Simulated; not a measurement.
Reaction (formal exchange of groups at the Si–N bond): `CCO[SiH2]N` + BH₃ → `B[SiH2]OCC` + NH₃

Program: an electronic-structure code. Geometries: PBE0-D4/def2-TZVP. ΔE: electronic, gas phase. CBS: MP2 limit from def2 TZ/QZ plus the TZ coupled-cluster correction, frozen cores. This one scheme is used for every species. DFT in def2-TZVPP. B3LYP here is the variant with VWN-RPA as its local correlation; programs differ in this. One conformer a species, not always the lowest.

```tsv
level	ΔE (kJ/mol)	difference from CCSD(T)/CBS
PBE-D4	69.7	-17.8
r2SCAN-D4	82.4	-5.1
B3LYP-D4	86.8	-0.7
ωB97M-V	91.2	3.7
B2PLYP	91.1	3.6
PBE	69.3	-18.2
PBE0	76.6	-10.9
B3LYP	86.1	-1.4
HF/def2-TZVPP	102.1	14.6
SCS-MP2/def2-TZVPP	96.6	9.1
CCSD/def2-TZVPP	88.4	0.9
CCSD(T)/def2-TZVPP	87.1	-0.4
HF/def2-QZVPP	103.0	15.5
SCS-MP2/def2-QZVPP	97.1	9.6
HF/CBS(def2)	103.2	15.7
MP2/CBS(def2)	97.0	9.5
CCSD(T)/CBS	87.5	0
```

Largest T1 diagnostic among the species: 0.011.

In def2-TZVPP, CCSD(T) changes the Hartree–Fock value by −15.0 kJ/mol (the triples alone add −1.3 kJ/mol) and MP2 changes it by −5.5 kJ/mol. From PBE to PBE0 (25 % exact exchange), in def2-TZVPP and without D4, ΔE moves by +7.3 kJ/mol.

CCSD(T)/CBS has its own doubt, a few kJ/mol and more with outer-core shells, so smaller differences from it don't rank the levels.

Wall times of runs on species here (4 to 14 atoms): B97M-V/def2-TZVPP single point (3 runs), 1.1 to 12 s each; CCSD(T)/def2-TZVPP single point (4 runs), 0.85 s to 6.5 min each. They ran on 2 to 4 threads of AMD EPYC 7R13 or Arm Neoverse V1 (where recorded). Some hosts were shared with other jobs. The program was a development build.
